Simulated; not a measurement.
Cl15+, configuration 1s1.75 2p0.25 (fractional occupations, a model configuration). Method: scalar-relativistic Kohn-Sham, MS2 meta-GGA, spin-polarised, spherical densities, finite nucleus; open shells are filled with parallel spins first; meta-GGA in the generalised Kohn-Sham scheme; Fermi nuclear charge, rms radius 3.3654 fm; computed with a radial shooting solver on a logarithmic mesh with Libxc functionals.

Unscreened Slater integrals over Kohn-Sham orbitals (hartree). They are taken over the spin-up orbitals.

F0(2p,2p): 2.8665
F2(2p,2p): 1.3800
F0(2p,1s): 3.8587
G1(2p,1s): 0.74652
F0(1s,1s): 10.503

Derived for the open shells (J is the average intra-shell exchange parameter used in DFT+U). 2p: J = F2/5 = 0.2760 hartree.

Run time: the calculation behind this took 0.04 s on one thread (processor not recorded).
